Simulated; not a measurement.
Values are calculated unless marked as measured or tabulated.
All-electron atom: neutral radon in [Xe] 4f14 5d10 6s1 6p6 7s1 (not the ground configuration). Level of theory: Dirac Kohn-Sham, PBE, spin-unpolarised, spherical densities, finite nucleus; Fermi nuclear charge, rms radius 5.6915 fm (a radial shooting solver on a logarithmic mesh with Libxc functionals).

X-ray form factor f0, the Fourier transform of the density (f0(0) = 86):

sin(theta)/lambda (1/angstrom),f0 (electrons)
0.05,84.312
0.1,80.679
0.15,76.481
0.2,72.207
0.25,68.138
0.3,64.376
0.4,57.656
0.5,51.769
0.6,46.645
0.8,38.507
1,32.374
1.25,26.334
1.5,21.706
2,16.159

The calculation behind this needed 0.24 s of wall time on one thread (processor not recorded).
